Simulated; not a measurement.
Reactions of H3MgNO (`[NH2][Mg][OH]`).

Computed with an electronic-structure code on PBE0-D4/def2-TZVP structures; ΔE is electronic, products minus reactants. CCSD(T)/CBS adds triple-zeta CCSD(T) − MP2 to the extrapolated MP2 energy (def2 sets, frozen cores). This one scheme is used for every species. Functionals use def2-TZVPP. For Br, Mg outer-core shells are correlated without core-valence functions, which leaves a few kJ/mol of doubt a bond. Scalar relativity is left out up to krypton. One conformer a species, not always the lowest.

```json
{"reaction": "`[NH2][Mg][OH]` + HBr → `[OH][Mg][Br]` + NH₃", "revPBE-D4 (eV)": "-1.54"}
{"reaction": "`[NH2][Mg][OH]` + HCl → `[NH2][Mg][Cl]` + H₂O", "revPBE-D4 (eV)": "-0.88"}
{"reaction": "`[NH2][Mg][OH]` + HCl → `[OH][Mg][Cl]` + NH₃", "revPBE-D4 (eV)": "-1.47"}
{"reaction": "`[NH2][Mg][OH]` + CH₃SH → `C[S][Mg][NH2]` + H₂O", "revPBE-D4 (eV)": "-0.03"}
{"reaction": "`[NH2][Mg][OH]` + CH₃OH → `C[O][Mg][NH2]` + H₂O", "revPBE-D4 (eV)": "0.00"}
{"reaction": "`[NH2][Mg][OH]` + H–F → `[OH][Mg][F]` + NH₃", "revPBE-D4 (eV)": "-1.27"}
```

Question: Give the CCSD(T)/CBS values in the same order. (An estimate is asked.)

Answer: Computed: -1.61, -0.88, -1.51, 0.02, -0.02, -1.26 eV.

Largest T1 diagnostic: 0.011, for `[OH][Mg][F]`.

Wall-clock times of runs on species here (2 to 9 atoms): revPBE-D4/def2-TZVPP single point (14 runs), 0.15 to 2.7 s each; PBE0-D4/def2-TZVP vibrational analysis (14 runs), 0.8 s to 2.2 min each. They ran on 2 to 4 threads of various AMD EPYC, Arm Neoverse and Intel Xeon processors (where recorded). Some hosts were shared, so the times are rough. The program was a development build.
